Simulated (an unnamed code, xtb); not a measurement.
**Isomers of C3H9PSi in order of energy**

9 gas-phase structures of C3H9PSi, from a drawn sample of its isomers (lower ones may exist). Each was relaxed with GFN2-xTB; where two conformers were screened, the lower at r2SCAN-D4/def2-SVP is listed:

A. `C[C@@H]1P[C@H]1[SiH3]`, a singlet
B. `C[Si]1(P)CC1`, a singlet
C. `P[SiH]1CCC1`, a singlet
D. `C=CP(C)[SiH3]`, a singlet
E. `[SiH3]C1CPC1`, a singlet
F. `[SiH3][C@@H]1CCP1`, a singlet
G. `C=C(C)[SiH2]P`, a singlet
H. `P[SiH2]C1CC1`, a singlet
I. `C=CC[SiH2]P`, a singlet

Problem. Which do you expect lowest at r2SCAN-D4/def2-SVP, and how would the others follow?

Solution. Calculated order at r2SCAN-D4/def2-SVP: C (0.0), B (9.6), G (20.1), I (24.7), A (29.7), H (33.0), D (37.2), F (49.5), E (56.3) kJ/mol. Less than 1 kcal/mol parts A and H, so the order within that pair means little.

Energies above the lowest of each column, in kJ/mol; the last columns are at B3LYP-D3(BJ)/def2-SVP geometries and were run for some of them only (a dash: not run or not comparable):

| structure | GFN2-xTB | HF/STO-3G | r2SCAN-D4/def2-SVP | B3LYP-D3(BJ)/def2-SVP | CCSD(T)/def2-SVP + ΔMP2/def2-TZVPP |
| --- | --- | --- | --- | --- | --- |
| C | 22.9 | 0.0 | 0.0 | 0.0 | 0.0 |
| B | 123.3 | 92.6 | 9.6 | 22.4 | 16.4 |
| G | 35.5 | 108.4 | 20.1 | 8.8 | 16.4 |
| I | 42.1 | 114.4 | 24.7 | 14.5 | 21.6 |
| A | 12.8 | 85.2 | 29.7 | 35.8 | 35.9 |
| H | 23.7 | 85.6 | 33.0 | 38.7 | – |
| D | 34.5 | 107.3 | 37.2 | – | – |
| F | 1.5 | 31.9 | 49.5 | – | – |
| E | 0.0 | 27.3 | 56.3 | – | – |

CCSD(T)/def2-SVP + ΔMP2/def2-TZVPP puts C lowest of those it was run on; GFN2-xTB picks E. CCSD(T)/def2-SVP + ΔMP2/def2-TZVPP orders those it was run on as C (0.0), G (16.4), B (16.4), I (21.6), A (35.9) kJ/mol. Less than 1 kcal/mol parts G and B, so the order within that pair means little. Flexible structures stand in one conformer each, not always the lowest. Frequencies (GFN2-xTB) were run for A, B, C, G, I alone. The ΔMP2 step shifts differences by up to 16.8 kJ/mol, which makes them less sure. ΔMP2 is the change of the MP2 energy from the smaller to the larger basis.

Over these structures GFN2-xTB departs from r2SCAN-D4/def2-SVP by 34.0 kJ/mol on average once a common shift is removed. The r2SCAN-D4/def2-SVP energy: about 3.3 s on a shared host (unnamed code, xtb 6.7.1).

Hardware used for the timed runs behind this: 2 threads of Intel Xeon at 2.7 GHz. The machines were shared, and the unnamed code was a development build.
